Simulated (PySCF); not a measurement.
One of the candidates below gave these computed data.

All candidates are C6H13FOSi.

- NMR, other nuclei: isotropic shieldings of nuclei other than C and H, by class: 225 (1 O), 344 (1 F), 392 (1 Si) ppm [GIAO PBE0/pcSseg-1]
- 13C NMR: chemical shifts (computed TMS as zero) by class: 150.1 (1 C), 137.0 (1 C), 118.7 (1 C), 70.3 (1 C), 27.7 (1 C), 17.6 (1 C) ppm [GIAO PBE0/pcSseg-1]
- 1H NMR: chemical shifts (computed TMS as zero) by class: 6.08 (1 H), 5.76 (1 H), 5.71 (1 H), 4.52 (1 H), 4.37 (1 H), 4.26 (1 H), 3.38 (1 H), 2.12 (3 H), 1.41 (3 H) ppm [GIAO PBE0/pcSseg-1]
- Rotational structure: rotational constants A, B, C: 1.846, 0.812, 0.608 GHz [GFN2-xTB]
- Dipole: 2.07 D [PBE0/pcSseg-1]

Gas-phase values; electronic properties from PySCF, density fitting. Levels stand in brackets. Isolated species at its GFN2-xTB geometry (one conformer only). NMR classes are plain means over equivalent atoms (diastereotopic ones count apart unless rotation or inversion swaps them), as if these changed places fast.

Question: Which candidate is it?
A. `CC(C)[C@@H]1CCO[Si@@H]1F`
B. `CC/C(=C/[SiH2]CF)OC`
C. `C=C(C)[SiH2][C@H](F)OCC`
D. `COC/C(=C\CF)[SiH2]C`

Answer: C. It is `C=C(C)[SiH2][C@H](F)OCC`. Numbering: `[CH2:1]=[C:2]([CH3:3])[SiH2:4][C@H:5]([F:6])[O:7][CH2:8][CH3:9]`. Its formula, C6H13FOSi, gives 1 degree of unsaturation: 0 rings and 1 π bond in the structure found. 6 carbons fall into 6 classes; from least to most shielded: fully substituted alkene carbon [C2] (150.1 ppm), terminal =CH2 carbon [C1] (137.0 ppm), sp3 C–F carbon [C5] (118.7 ppm), sp3 carbon bound to oxygen [C8] (70.3 ppm), allylic carbon [C3] (27.7 ppm), methyl carbon [C9] (17.6 ppm). Hydrogen classes from least to most shielded: 1 H on a terminal =CH2 carbon, C1 (6.08 ppm), 1 H on a terminal =CH2 carbon, C1 (5.76 ppm), 1 H on an sp3 C–F carbon, C5 (5.71 ppm), 1 H on an sp3 carbon bound to oxygen, C8 (4.52 ppm), 1 H on an SiH2 silicon, Si4 (4.37 ppm), 1 H on an SiH2 silicon, Si4 (4.26 ppm), 1 H on an sp3 carbon bound to oxygen, C8 (3.38 ppm), 3 H on an allylic carbon, C3 (2.12 ppm, a mean of values up to 0.7 ppm apart in this geometry), 3 H on a methyl carbon, C9 (1.41 ppm). The other shieldings belong to: 225 ppm, ether oxygen [O7]; 344 ppm, alkyl fluorine [F6]; 392 ppm, SiH2 silicon [Si4]. The optimised geometry has point group C1 and is an asymmetric top.

The others, at the same levels:
- `CC(C)[C@@H]1CCO[Si@@H]1F` fails: its computed 13C shifts are 69.7 (1 C), 39.8 (1 C), 35.5 (1 C), 34.1 (1 C), 27.7 (1 C), 25.6 (1 C) ppm, 1H shifts are 4.97 (1 H), 4.50 (1 H), 3.86 (1 H), 1.97 (1 H), 1.59 (1 H), 1.59 (1 H), 1.09 (3 H), 1.00 (3 H), 0.46 (1 H) ppm and rotational constant A is 1.954 GHz (against 1.846 GHz).
- `CC/C(=C/[SiH2]CF)OC` fails: its computed 13C shifts are 180.7 (1 C), 90.6 (1 C), 78.9 (1 C), 54.9 (1 C), 26.2 (1 C), 12.5 (1 C) ppm, 1H shifts are 4.94 (2 H), 4.56 (1 H), 4.45 (2 H), 3.85 (3 H), 2.25 (2 H), 1.23 (3 H) ppm and rotational constant A is 1.954 GHz (against 1.846 GHz).
- `COC/C(=C\CF)[SiH2]C` fails: its computed 13C shifts are 147.4 (1 C), 144.6 (1 C), 85.0 (1 C), 76.4 (1 C), 60.2 (1 C), -3.0 (1 C) ppm, 1H shifts are 6.58 (1 H), 5.22 (2 H), 4.37 (2 H), 3.96 (2 H), 3.58 (3 H), 0.25 (3 H) ppm and rotational constant A is 1.675 GHz (against 1.846 GHz).

Each candidate is one conformer, not necessarily the lowest. Dipoles, sizes and rotational constants follow the conformer. The torsions of the flexible species, by atom-mapped SMILES:
- `[CH2:1]=[C:2]([CH3:3])[SiH2:4][C@H:5]([F:6])[O:7][CH2:8][CH3:9]`: C1–C2–Si4–C5 120°, C2–Si4–C5–F6 -171°, Si4–C5–O7–C8 -176°, C5–O7–C8–C9 175°
- `[CH3:1][CH2:2]/[C:3](=[CH:4]/[SiH2:5][CH2:6][F:7])[O:8][CH3:9]`: C1–C2–C3–C4 -6°, C3–C4–Si5–C6 173°, C4–Si5–C6–F7 57°, C2–C3–O8–C9 14°
- `[CH3:1][O:2][CH2:3]/[C:4](=[CH:5]\[CH2:6][F:7])[SiH2:8][CH3:9]`: C1–O2–C3–C4 178°, O2–C3–C4–C5 176°, C4–C5–C6–F7 176°, C3–C4–Si8–C9 -68°

The conformers of `CC(C)[C@@H]1CCO[Si@@H]1F` aren't listed.

Run times: 4 timed runs behind this (PBE0/pcSseg-1 NMR shielding; inputs of 22 atoms) needed 45 to 89 s of wall time each, on one thread of various Arm Neoverse processors. The hosts were shared, so the times are rough.
